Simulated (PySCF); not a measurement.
Ge(F)(Br)(OH)2 (BrFGeH₂O₂), SMILES [OH][Ge]([OH])([F])[Br]. Atoms are numbered in the order given.

```xyz
7

O     -0.9186     1.8314     0.5678
Ge    -0.5447     0.1245     0.3644
O     -1.9398    -0.6545    -0.3507
F     -0.2302    -0.5206     1.9453
Br     1.2973    -0.3077    -0.9131
H     -0.2673     2.3070     1.1028
H     -2.7675    -0.2511    -0.0492
```
Charge 0, spin multiplicity 1.

Geometry: B3LYP-D3(BJ)/def2-SVP. This is a generated structure with no PubChem entry under its InChIKey; it may be hypothetical. One conformer was computed; it need not be the lowest.

Level of theory: B3LYP/def2-TZVP (PySCF).

ESP charges are fitted to the potential on shells at 1.4 to 2.0 van der Waals radii. Atomic charges (e):

```tsv
atom	ESP fit	meta-Löwdin	Mulliken	IAO	Löwdin
O1	-0.60	-0.72	-0.52	-0.75	-0.21
Ge2	0.68	1.43	0.98	1.47	0.03
O3	-0.59	-0.71	-0.52	-0.74	-0.20
F4	-0.28	-0.50	-0.36	-0.52	-0.13
Br5	-0.08	-0.22	-0.24	-0.21	0.15
H6	0.41	0.36	0.33	0.38	0.18
H7	0.45	0.36	0.33	0.38	0.18
```
